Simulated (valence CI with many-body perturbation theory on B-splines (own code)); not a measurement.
The numbers below are computed, except where a source is named.
**Level structure of Lr97+**

Level of theory: relativistic CI+MBPT: four valence electrons over a frozen Dirac-Fock core [He], a basis of 11 s, 11 p, 9 d, 7 f, 5 g, 2 h, 1 i functions for each j, with the one-electron correlation potential Σ1 (screened to all orders), the two-electron term Σ2, the three-electron term Σ3, Breit, model QED; selected single and double excitations, second order for the rest (own B-spline code, finite nucleus).

No measured spectrum was set against this ion. As an estimate, large intervals hold to a few tenths of a per cent, small ones and those within an open d or f shell to about a per cent. Among the levels kept, up to 260 cm⁻¹ of a level comes from second order outside the variational space, and about a tenth of that is noise between levels of different J, which matters for small intervals.

Levels 1 to 45 of 74, with energies above the lowest level, (2s^2 2p1/2^2) J=0. "Leading %" is the weight of the configuration and term that name the level; weights of strongly mixed levels are sums over their largest components and can fall short. In the jj column 3d3/2^4 stands for four electrons in 3d with j = 3/2.

| No. | Configuration | Term | J | E (× 10³ cm⁻¹) | Leading % | g | Leading jj | Second component |
| --- | --- | --- | --- | --- | --- | --- | --- | --- |
| 1 | 2s²2p² | ³P | 0 | 0.00 | 67 |  | 2s^2 2p1/2^2 (100 %) | 33 % 2s²2p² ¹S |
| 2 | 2s²2p² | ³P | 1 | 57223 | 100 | 1.438 | 2s^2 2p1/2 2p3/2 (100 %) |  |
| 3 | 2s²2p² | ¹D | 2 | 57329 | 66 | 1.086 | 2s^2 2p1/2 2p3/2 (100 %) | 34 % 2s²2p² ³P |
| 4 | 2s2p³ | ³P° | 2 | 61493 | 50 | 1.428 | 2s 2p1/2^2 2p3/2 (100 %) | 23 % 2s2p³ ⁵S° |
| 5 | 2s2p³ | ¹P° | 1 | 62651 | 32 | 1.097 | 2s 2p1/2^2 2p3/2 (100 %) | 29 % 2s2p³ ³D° |
| 6 | 2s²2p² | ³P | 2 | 115220 | 66 | 1.259 | 2s^2 2p3/2^2 (99 %) | 34 % 2s²2p² ¹D |
| 7 | 2s²2p² | ¹S | 0 | 116070 | 67 |  | 2s^2 2p3/2^2 (99 %) | 33 % 2s²2p² ³P |
| 8 | 2s2p³ | ⁵S° | 2 | 118490 | 51 | 1.514 | 2s 2p1/2 2p3/2^2 (100 %) | 46 % 2s2p³ ³D° |
| 9 | 2s2p³ | ³D° | 3 | 118830 | 100 | 1.248 | 2s 2p1/2 2p3/2^2 (100 %) |  |
| 10 | 2s2p³ | ³P° | 0 | 119860 | 100 |  | 2s 2p1/2 2p3/2^2 (100 %) |  |
| 11 | 2s2p³ | ³S° | 1 | 120140 | 54 | 1.277 | 2s 2p1/2 2p3/2^2 (100 %) | 44 % 2s2p³ ³D° |
| 12 | 2s2p³ | ¹D° | 2 | 120140 | 74 | 1.002 | 2s 2p1/2 2p3/2^2 (100 %) | 21 % 2s2p³ ³D° |
| 13 | 2s2p³ | ³P° | 1 | 120210 | 65 | 1.226 | 2s 2p1/2 2p3/2^2 (100 %) | 33 % 2s2p³ ¹P° |
| 14 | 2p⁴ | ³P | 2 | 124660 | 67 | 1.263 | 2p1/2^2 2p3/2^2 (99 %) | 33 % 2p⁴ ¹D |
| 15 | 2p⁴ | ¹S | 0 | 125520 | 66 |  | 2p1/2^2 2p3/2^2 (99 %) | 34 % 2p⁴ ³P |
| 16 | 2s2p³ | ³P° | 2 | 177310 | 50 | 1.411 | 2s 2p3/2^3 (100 %) | 21 % 2s2p³ ⁵S° |
| 17 | 2s2p³ | ¹P° | 1 | 178470 | 34 | 1.109 | 2s 2p3/2^3 (100 %) | 27 % 2s2p³ ³D° |
| 18 | 2p⁴ | ³P | 1 | 182330 | 100 | 1.438 | 2p1/2 2p3/2^3 (100 %) |  |
| 19 | 2p⁴ | ¹D | 2 | 182440 | 67 | 1.082 | 2p1/2 2p3/2^3 (100 %) | 33 % 2p⁴ ³P |
| 20 | 2s²2p3s | ³P° | 0 | 192980 | 100 |  | 2s^2 2p1/2 3s (100 %) |  |
| 21 | 2s²2p3s | ³P° | 1 | 193010 | 67 | 1.255 | 2s^2 2p1/2 3s (100 %) | 33 % 2s²2p3s ¹P° |
| 22 | 2s²2p3p | ³D | 1 | 194150 | 74 | 0.587 | 2s^2 2p1/2 3p1/2 (100 %) | 22 % 2s²2p3p ¹P |
| 23 | 2s²2p3p | ³P | 0 | 194930 | 66 |  | 2s^2 2p1/2 3p1/2 (99 %) | 33 % 2s²2p3p ¹S |
| 24 | 2s2p²3s | ⁵P | 1 | 197020 | 38 | 1.936 | 2s 2p1/2^2 3s (100 %) | 33 % 2s2p²3s ³S |
| 25 | 2s2p²3s | ³P | 0 | 197600 | 66 |  | 2s 2p1/2^2 3s (99 %) | 32 % 2s2p²3s ¹S |
| 26 | 2s2p²3p | ³P° | 1 | 198330 | 33 | 1.267 | 2s 2p1/2^2 3p1/2 (100 %) | 19 % 2s2p²3p ⁵D° |
| 27 | 2s2p²3p | ³P° | 0 | 198370 | 55 |  | 2s 2p1/2^2 3p1/2 (100 %) | 38 % 2s2p²3p ⁵D° |
| 28 | 2s²2p3p | ³D | 2 | 211390 | 51 | 1.115 | 2s^2 2p1/2 3p3/2 (100 %) | 33 % 2s²2p3p ¹D |
| 29 | 2s²2p3p | ³P | 1 | 211410 | 50 | 1.489 | 2s^2 2p1/2 3p3/2 (100 %) | 30 % 2s²2p3p ³S |
| 30 | 2s²2p3d | ³F° | 2 | 212180 | 75 | 0.713 | 2s^2 2p1/2 3d3/2 (100 %) | 20 % 2s²2p3d ¹D° |
| 31 | 2s²2p3d | ³D° | 1 | 212410 | 50 | 0.821 | 2s^2 2p1/2 3d3/2 (100 %) | 33 % 2s²2p3d ¹P° |
| 32 | 2s2p²3p | ³P° | 2 | 215420 | 37 | 1.448 | 2s 2p1/2^2 3p3/2 (96 %) | 17 % 2s2p²3p ⁵P° |
| 33 | 2s2p²3p | ³D° | 1 | 215550 | 29 | 1.148 | 2s 2p1/2^2 3p3/2 (100 %) | 22 % 2s2p²3p ¹P° |
| 34 | 2s²2p3d | ³F° | 3 | 216080 | 45 | 1.068 | 2s^2 2p1/2 3d5/2 (100 %) | 33 % 2s²2p3d ¹F° |
| 35 | 2s²2p3d | ³P° | 2 | 216090 | 46 | 1.281 | 2s^2 2p1/2 3d5/2 (96 %) | 34 % 2s²2p3d ³D° |
| 36 | 2s2p²3d | ³D | 1 | 216250 | 49 | 0.480 | 2s 2p1/2^2 3d3/2 (100 %) | 32 % 2s2p²3d ⁵F |
| 37 | 2s2p²3d | ³D | 2 | 216280 | 30 | 1.058 | 2s 2p1/2^2 3d3/2 (100 %) | 16 % 2s2p²3d ³F |
| 38 | 2s2p²3d | ³D | 3 | 220030 | 40 | 1.295 | 2s 2p1/2^2 3d5/2 (100 %) | 15 % 2s2p²3d ⁵D |
| 39 | 2s2p²3d | ³D | 2 | 220220 | 27 | 1.043 | 2s 2p1/2^2 3d5/2 (100 %) | 23 % 2s2p²3d ³F |
| 40 | 2p⁴ | ³P | 0 | 240920 | 66 |  | 2p3/2^4 (100 %) | 34 % 2p⁴ ¹S |
| 41 | 2s²2p3s | ³P° | 2 | 251270 | 99 | 1.434 | 2s^2 2p3/2 3s (99 %) |  |
| 42 | 2s²2p3s | ¹P° | 1 | 251390 | 66 | 1.086 | 2s^2 2p3/2 3s (99 %) | 33 % 2s²2p3s ³P° |
| 43 | 2s²2p3p | ³D | 2 | 252730 | 48 | 1.104 | 2s^2 2p3/2 3p1/2 (98 %) | 33 % 2s²2p3p ¹D |
| 44 | 2s²2p3p | ³P | 1 | 252740 | 49 | 1.418 | 2s^2 2p3/2 3p1/2 (97 %) | 28 % 2s²2p3p ³S |
| 45 | 2s2p²3s | ⁵P | 2 | 254090 | 83 | 1.681 | 2s 2p1/2 2p3/2 3s (99 %) | 8 % 2s2p²3s ³P |

The ionisation energy to 2s²2p ²P°1/2 of the next ion comes out as 41564 eV (NIST: 41600 ± 400 eV (theoretical)). All 74 levels together are meant to be complete up to 266120 × 10³ cm⁻¹.

Time and hardware: the run behind this took 2.9 min of wall time on one thread of Arm Neoverse V1. The host was shared with other jobs.
